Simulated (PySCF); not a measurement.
# Peak assignment

Molfile (atoms numbered from 1):
```
C3H2BrNO
     RDKit          3D

  8  8  0  0  0  0  0  0  0  0999 V2000
    2.7740    0.0911    0.5670 Br  0  0  0  0  0  0  0  0  0  0  0  0
    0.9647   -0.1189    0.2711 C   0  0  0  0  0  0  0  0  0  0  0  0
    0.0402    0.6856   -0.3276 C   0  0  0  0  0  0  0  0  0  0  0  0
   -1.1445   -0.0875   -0.2099 C   0  0  0  0  0  0  0  0  0  0  0  0
   -0.9321   -1.2269    0.3960 N   0  0  0  0  0  0  0  0  0  0  0  0
    0.4002   -1.2455    0.6994 O   0  0  0  0  0  0  0  0  0  0  0  0
    0.1879    1.6639   -0.7740 H   0  0  0  0  0  0  0  0  0  0  0  0
   -2.1521    0.1526   -0.5501 H   0  0  0  0  0  0  0  0  0  0  0  0
  1  2  1  0
  2  3  2  0
  3  4  1  0
  4  5  2  0
  5  6  1  0
  6  2  1  0
  3  7  1  0
  4  8  1  0
M  END
```

- PBE0-D3(BJ)/def2-SVP geometry
- NMR shieldings at PBE0/pcSseg-1/GIAO
- J couplings at B3LYP/pcJ-1 (pcSseg-1 on Br)
- program: PySCF
- gas phase, no relativistic terms, one conformer

Referencing at the same level of theory: 13C (184.41 ppm), 1H (31.27 ppm) against TMS.

**Question.** Assign these signals to the numbered atoms. 13C{1H} NMR (computed): δ 163.5, 155.3, 110.8.

**Answer.** 
163.5 → C2, aromatic carbon bearing bromine
155.3 → C4, aromatic CH next to a ring nitrogen: the adjacent pyridine-type nitrogen withdraws density from it
110.8 → C3, aromatic CH

**Question.** Assign these signals to the numbered atoms. 1H NMR (600 MHz, computed): δ 8.20 (d, J = 2.1 Hz, 1H), 6.37 (d, J = 2.1 Hz, 1H).

**Answer.** 
| δ (ppm) | atoms | environment | reason |
| --- | --- | --- | --- |
| 8.20 | H8 | hydrogen on an aromatic CH next to a ring nitrogen | ring current plus the neighbouring ring nitrogen |
| 6.37 | H7 | hydrogen on an aromatic CH | ring-current deshielding |

Spin–orbit coupling is missing: it shields a carbon bonded to bromine, so the measured shift of such a carbon is lower than the computed one. Multiplet labels drop couplings under 1 Hz and merge nearly equal ones. Unscaled 3J(H,H) at this level run about 10 % above measured values. Shifts are as computed. Against solution values, carbons near 30 ppm lie about +2 ppm off and those near 130 ppm about +5 ppm; carbons on Br a further +13 ppm. Of 1211 compounds with measured shifts, 218 miss one by over three times the rms of a fit or turn the order of signals round; such compounds aren't used in these exercises.

Timing: of two timed runs behind this (inputs of 8 atoms), the shorter took 12 s of wall time and the longer 43 s, on one thread of Arm Neoverse V1. For example: PBE0/pcSseg-1 NMR shielding, 12 s. The hosts were shared with other jobs.
